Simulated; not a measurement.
`C[BH][GeH2][F]` + H₂S → `[F][GeH2][SH]` + `BC`  (cleavage of the Ge–B bond)

Computed with an electronic-structure code on PBE0-D4/def2-TZVP structures; ΔE is electronic, products minus reactants. CBS: MP2 limit from def2 TZ/QZ plus the TZ coupled-cluster correction, frozen cores. This one scheme is used for every species. DFT in def2-TZVPP. For Ge outer-core shells are correlated without core-valence functions, which leaves a few kJ/mol of doubt a bond. Scalar relativity is left out up to krypton. One conformer a species, not always the lowest.

| level | ΔE (eV) |
| --- | --- |
| PBE0-D4 | -0.58 |
| r2SCAN | -0.61 |

(1) What does CCSD(T)/CBS give? (Estimate.)

Largest T1 diagnostic among the species: 0.012.

Answers

(1) Computed: -0.58 eV. The listed levels differ from it by 0.00, -0.03 eV.

In def2-TZVPP, CCSD(T) changes the Hartree–Fock value by +0.13 eV (the triples alone add −0.00 eV) and MP2 changes it by +0.05 eV.

CCSD(T)/CBS has its own doubt, a few kJ/mol and more with outer-core shells, so smaller differences from it don't rank the levels.

Wall-clock times of runs on species here (3 to 10 atoms): PBE0-D4/def2-TZVPP single point (4 runs), 0.25 to 2.4 s each on 2 to 4 threads; PBE0-D4/def2-TZVP vibrational analysis (3 runs), 2.9 to 48 s each on 2 threads. The processor was Arm Neoverse V1 (where recorded). Some hosts were shared with other jobs. The program was a development build.
